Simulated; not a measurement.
Reactions of C$_{3}$H$_{9}$BSi (`C[SiH]1BCC1`).

Calculated with an electronic-structure code (gas phase, PBE0-D4/def2-TZVP geometries, no zero-point term in ΔE). CCSD(T)/CBS is the MP2 limit (def2-TZVPP, def2-QZVPP) plus CCSD(T) − MP2 in def2-TZVPP, frozen cores. This one scheme is used for every species, atoms too. DFT in def2-TZVPP. No spin–orbit coupling; open shells (•) take unrestricted orbitals. Spin–orbit coupling would lower the free atoms: a little for B, C, Si. Each species was taken in one conformer, which may not be the lowest.

```
                                                        reaction  PBE0-D4 (kJ/mol)  B2PLYP (kJ/mol)  r2SCAN-D4 (kJ/mol)  ωB97X-V (kJ/mol)  CCSD(T)/CBS(def2) (kJ/mol)
                          `C[SiH]1BCC1` → B• + 3 C• + 9 H• + Si•              5264             5172                5252              5248                        5215
                        `C[SiH]1BCC1` + H₂ → `B1CC[SiH2]1` + CH₄               -29              -35                 -28               -31                         -28
`C[SiH]1BCC1` + `C[Si](F)(F)F` → `B1CC[SiH2]1` + `CC[Si](F)(F)F`                52               52                  55                50                          52
                                 `C[SiH]1BCC1` → `BC(=C)[SiH2]C`                 1              -31                 -12                -9                         -22
                                   `C[SiH]1BCC1` → `C=CBC[SiH3]`               -19              -47                 -32               -26                         -39
                                 `C[SiH]1BCC1` → `C=C([SiH3])BC`               -11              -40                 -23               -19                         -30
                                   `C[SiH]1BCC1` → `BC[SiH]1CC1`                13               11                   4                18                          15
                       `C[SiH]1BCC1` + H₂S → `S[SiH]1BCC1` + CH₄               -74              -72                 -75               -70                         -71
                                 `C[SiH]1BCC1` → `CB/C=C/[SiH3]`                -5              -36                 -18               -12                         -24
                                `C[SiH]1BCC1` → `CC1([SiH3])BC1`                61               53                  54                55                          58
```

Largest T1 diagnostic: 0.014, for B•.

Wall times of runs on species here (2 to 14 atoms): PBE0-D4/def2-TZVPP single point (14 runs), 0.05 to 6.5 s each on 2 to 4 threads; CCSD(T)/def2-QZVPP single point (3 runs), 0.15 to 8 s each on 2 threads; wB97X-V/def2-TZVPP single point (14 runs), 0.15 to 17 s each on 2 to 4 threads; MP2/def2-QZVPP single point (11 runs), 13 to 55 s each on 2 to 4 threads; PBE0-D4/def2-TZVP vibrational analysis (8 runs), 0.15 s to 5.9 min each on 2 to 4 threads; CCSD(T)/def2-TZVPP single point (14 runs), 0.1 s to 6.1 min each on 2 to 4 threads. They ran on various AMD EPYC, Arm Neoverse and Intel Xeon processors (where recorded). Some hosts were shared, so the times are rough. The program was a development build.
